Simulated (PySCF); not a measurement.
# Telling isomers of C5H7ClO2 apart by NMR

Calculated, not measured (PySCF 2.14.0 with density-fitted response routines): shielding tensors at PBE0/pcSseg-1 (GIAO), geometry from GFN2-xTB. Fast rotation and ring inversion assumed for equivalent nuclei, single conformer, in vacuum, non-relativistic Hamiltonian.

Referencing at the same level of theory: ¹H, ¹³C against TMS. Where no couplings were computed, multiplicities follow the n + 1 count of equivalent neighbours, and m marks all less simple cases (inequivalent or close neighbours, rings, F or P nearby). Shifts are as computed. Against solution values, carbons near 30 ppm lie about +3 ppm off and those near 130 ppm about +5 ppm; carbons on Cl a further +6 ppm. Of 1211 compounds with measured shifts, 218 miss one by over three times the rms of a fit or turn the order of signals round; such compounds aren't used in these exercises. Carbons bonded to Cl come out too deshielded.

(1) Tabulate the signals of `CO[C@@H]1C[C@@H]1C(=O)Cl`, `C=C(Cl)C(=O)OCC`, `C/C=C(/OC)C(=O)Cl`, `C=C(Cl)OC(=O)CC` and their relative energies.

(2) What is the quickest way to tell CO[C@@H]1C[C@@H]1C(=O)Cl from C=C(Cl)C(=O)OCC?

(3) What is the quickest way to tell CO[C@@H]1C[C@@H]1C(=O)Cl from C/C=C(/OC)C(=O)Cl?

(4) What is the quickest way to tell C/C=C(/OC)C(=O)Cl from C=C(Cl)OC(=O)CC?

Results:

(1) 
```tsv
SMILES	carbon types	δC	δH	E rel. (kcal/mol)
CO[C@@H]1C[C@@H]1C(=O)Cl	1×C 2×CH 1×CH2 1×CH3	178.5, 67.2, 60.3, 33.7, 18.7	3.58 (m, 1H), 3.49 (s, 3H), 2.30 (m, 1H), 1.55 (m, 1H), 0.85 (m, 1H)	17.7
C=C(Cl)C(=O)OCC	2×C 2×CH2 1×CH3	168.2, 143.6, 134.0, 65.3, 15.8	7.01 (br s, 1H), 6.19 (br s, 1H), 4.26 (q, 2H), 1.47 (t, 3H)	0.0
C/C=C(/OC)C(=O)Cl	2×C 1×CH 2×CH3	174.7, 153.3, 122.6, 56.0, 17.5	5.58 (q, 1H), 3.74 (s, 3H), 2.21 (d, 3H)	12.4
C=C(Cl)OC(=O)CC	2×C 2×CH2 1×CH3	177.4, 154.5, 105.5, 32.5, 10.6	6.54 (br s, 1H), 5.26 (br s, 1H), 2.45 (q, 2H), 1.21 (t, 3H)	2.6
```

Energies are electronic energies at PBE0/pcSseg-1 on these geometries, without zero-point or thermal terms, each for the one conformer computed, which needn't be the lowest.

(2) Both give the same number of carbon signals, but DEPT or the intensities differ. The first has a three-membered-ring carbon (CH) at 67.2 ppm, the second a β carbon of a C=C–C=O unit (CH2) at 134.0 ppm. Their most deshielded carbons lie at 178.5 and 168.2 ppm. In the proton spectra the most deshielded non-exchanging signals are 3.58 (m, 1H) and 7.01 (br s, 1H).

(3) Both give the same number of carbon signals, but DEPT or the intensities differ. The first has a three-membered-ring carbon (CH) at 33.7 ppm, the second a β carbon of a C=C–C=O unit (CH) at 122.6 ppm. Their most deshielded carbons lie at 178.5 and 174.7 ppm. In the proton spectra the most deshielded non-exchanging signals are 3.58 (m, 1H) and 5.58 (q, 1H).

(4) Both give the same number of carbon signals, but DEPT or the intensities differ. The first has a β carbon of a C=C–C=O unit (CH) at 122.6 ppm, the second a β carbon of an enol-ether or enamine type C=C (CH2) at 105.5 ppm. Their most deshielded carbons lie at 174.7 and 177.4 ppm. In the proton spectra the most deshielded non-exchanging signals are 5.58 (q, 1H) and 6.54 (br s, 1H).

Cost: 4 timed runs behind this (PBE0/pcSseg-1 NMR shielding; inputs of 15 atoms) needed 22 to 89 s of wall time each, on one thread of Arm Neoverse V2 (where recorded). Some hosts were shared, so the times are rough.
